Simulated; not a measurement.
The mean radii <r> (bohr) of the occupied orbitals of an atom or ion are listed with their occupations. Calculated with a radial shooting solver on a logarithmic mesh with Libxc functionals: scalar-relativistic Kohn-Sham, r2SCAN, spin-polarised, spherical densities, finite nucleus; meta-GGA in the generalised Kohn-Sham scheme; Fermi nuclear charge, rms radius of each element as measured or else 0.836 A^(1/3) + 0.57 fm.

orbital  occ.      <r>
1s          2  0.01142
2s          2  0.04789
2p          6  0.04633
3s          2   0.1240
3p          6   0.1311
3d         10   0.1202
4s          2   0.2657
4p          6   0.2913
4d         10   0.3010
4f         14   0.2898
5s          2   0.5373
5p          6   0.6115
5d         10   0.7026
6s          2    1.175
6p          6    1.480
5f         14   0.9789

Name the element and its charge. Open shells, if any, are filled with parallel spins first.

Answer. Z = 103, lawrencium, charge +3: Lr3+ in [Rn] 5f14. The 1s radius gives Z: for a bare nucleus <r> = (2 gamma + 1)/(2Z) with gamma = sqrt(1 - (Z/c)^2), 0.01126 bohr for Z = 103, and screening makes it slightly larger (0.01142 here). The occupations add up to 100, and the charge is Z minus that.

Cost: the calculation behind this took 0.34 s of wall time on one thread (processor not recorded).
